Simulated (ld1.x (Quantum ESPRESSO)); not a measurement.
## Building the TM potential for zirconium (Zr) (LDA (PZ), scalar-relativistic).

Zr (Z = 40), norm-conserving Troullier–Martins (Kleinman–Bylander form), made with ld1.x (Quantum ESPRESSO) 7.5 (LDA (PZ), scalar-relativistic). Core [Kr], reference 4d2 5s0 5p0 (charge +2). Waves: 5s (bound, empty): rc 2.55 bohr; 5p (bound, empty): rc 2.50 bohr; 4d (bound): rc 2.00 bohr. Local part: the d channel. Core correction: Bessel-smoothed model core, default radius (core density twice the valence density).

All-electron outer shells of the reference configuration (LDA (PZ), scalar-relativistic, ld1.x):

| shell | level (eV) | outermost node (bohr) | outermost maximum (bohr) |
| --- | --- | --- | --- |
| 4p | -47.05 | 0.56 | 1.17 |
| 4d | -17.51 | 0.58 | 1.57 |
| 5s | -16.27 | 1.45 | 2.82 |
| 5p | -11.75 | 1.65 | 3.36 |

**Question.** Does the generator finish with these settings?

**Answer.** Yes, a potential is produced and its reference levels are reproduced.

**Question.** Estimate the cutoffs (Ry, on a coarse ladder) from which the occupation-weighted sum of valence levels, in a spherical-Bessel basis at the reference potential, stays within 10 and 1 mRy of its value at 400 Ry.

**Answer.** 30 Ry and 40 Ry.

**Question.** What does a ghost test show?

**Answer.** Ghost states, extra bound levels that the all-electron valence spectrum of the same l lacks: s at -68.0 eV, p at -20.6 eV. A true bound ghost makes a file unfit for plane-wave use.

**Question.** Tests: 4d2 5s2 5p0; 4d2 5s1 5p0; 4d1 5s0 5p0; 4d2 5s0 5p1; 4d3 5s0 5p0; 4d1 5s2 5p1; 4d2 5s1.5 5p0. Which has the largest error in its energy relative to the reference configuration, and how large is it?

**Answer.** 4d1 5s0 5p0, with -224 meV (all-electron minus pseudo) on +22.82 eV.

Timing: the run behind this took 2.9 s of wall time on one thread (processor not recorded).
